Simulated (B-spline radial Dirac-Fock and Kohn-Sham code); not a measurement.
## What relativity does to the binding energies of Hs⁺

System: hassium as Hs⁺, configuration [Rn] 5f14 6d5 7s2 (predicted ground configuration).

Both columns are ΔSCF binding energies of the configuration average from a radial finite-basis atomic code: non-relativistic Hartree-Fock with a point nucleus, and Dirac-Fock with a finite nucleus and the Coulomb interaction alone, averaged over the two j levels with weights 2j+1.

| shell | Hartree-Fock (eV) | Dirac-Fock (eV) | shift (eV) | shift (%) |
| --- | --- | --- | --- | --- |
| 1s | 140877.1 | 174366.1 | +33489.01 | +23.77 |
| 2s | 25417.8 | 34984.4 | +9566.63 | +37.64 |
| 2p | 24693.5 | 28049.5 | +3355.94 | +13.59 |
| 3s | 6833.7 | 9357.3 | +2523.60 | +36.93 |
| 3p | 6468.2 | 7447.6 | +979.46 | +15.14 |
| 3d | 5791.8 | 5760.1 | -31.72 | -0.55 |
| 4s | 1927.5 | 2661.6 | +734.06 | +38.08 |
| 4p | 1748.0 | 2025.7 | +277.78 | +15.89 |
| 4d | 1413.1 | 1400.6 | -12.59 | -0.89 |
| 4f | 942.2 | 865.0 | -77.13 | -8.19 |
| 5s | 479.9 | 682.7 | +202.71 | +42.24 |
| 5p | 401.5 | 470.0 | +68.57 | +17.08 |
| 5d | 259.7 | 249.1 | -10.57 | -4.07 |
| 5f | 79.68 | 59.31 | -20.37 | -25.57 |
| 6s | 86.64 | 127.4 | +40.75 | +47.04 |
| 6p | 59.79 | 69.05 | +9.26 | +15.48 |
| 6d | 22.06 | 17.79 | -4.26 | -19.34 |
| 7s | 12.92 | 17.62 | +4.69 | +36.32 |

Relativity binds 1s, 2s, 2p, 3s, 3p, 4s, 4p, 5s, 5p, 6s, 6p, 7s more strongly, among those listed most of all 6s in relative terms, and 3d, 4d, 4f, 5d, 5f, 6d more weakly, because the contracted s and p shells screen the nucleus better.

Values without a named source are computed, but for edge energies of neutral atoms, which are taken from tables.
